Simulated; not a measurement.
Reactions of C$_{2}$H$_{3}$BClF (`C=C(F)BCl`).

Computed with an electronic-structure code on PBE0-D4/def2-TZVP structures; ΔE is electronic, products minus reactants. CBS: MP2 limit from def2 TZ/QZ plus the TZ coupled-cluster correction, frozen cores. This one scheme is used for every species, atoms too. Open shells (•) are unrestricted, without spin–orbit coupling. Spin–orbit coupling would lower the free atoms: a little for B, C, Cl, F. Bonds to Ga are less sure, by a few kJ/mol each and by 10 to 20 or more in all where they break to atoms, as the def2 sets lack core-valence functions. Scalar relativity is left out up to krypton. Each species was taken in one conformer, which may not be the lowest. Close contacts that the SMILES don't draw, and that count in the energies: O···B 1.66 Å in `BC(O)O`; O···B 1.70 Å in `BC(O)OBCl`.

(1) Order these by ΔE at CCSD(T)/CBS, lowest first. (Estimate.)
A. `C=C(F)BCl` + `[CH3][GaH2]` → `Cl[BH][GaH2]` + `C=C(C)F`
B. `C=C(F)BCl` + H₂O → `C=C(O)BCl` + H–F
C. `C=C(F)BCl` → `F[C@H]1B[C@@H]1Cl`
D. `C=C(F)BCl` + `BC(O)O` → `BC(O)OBCl` + `C=CF`
E. `C=C(F)BCl` + H₂O → `C=C(F)BO` + HCl
F. `C=C(F)BCl` → B• + 2 C• + Cl• + F• + 3 H•
G. `C=C(F)BCl` + ethylmethylamine → `CCN(C)BCl` + `C=CF`
H. `C=C(F)BCl` + `C=N` → `C=NC(=C)F` + `BCl`

Largest T1 diagnostic: 0.014, for `Cl[BH][GaH2]`.

Answers

(1) G (-1.32 eV), D (-1.06 eV), E (-0.50 eV), B (-0.14 eV), H (+0.42 eV), A (+0.51 eV), C (+2.74 eV), F (+33.06 eV).

Wall times of runs on species here (2 to 15 atoms): PBE0-D4/def2-TZVP relaxation (18 runs), 0.65 to 35 s each on 2 to 4 threads, plus one NVIDIA H100 GPU for one of the runs; PBE0-D4/def2-TZVP vibrational analysis (17 runs), 0.8 s to 3.1 min each on 2 to 4 threads. They ran on various AMD EPYC, Arm Neoverse and Intel Xeon processors (where recorded). Some hosts and some GPUs were shared, and the program was a development build.
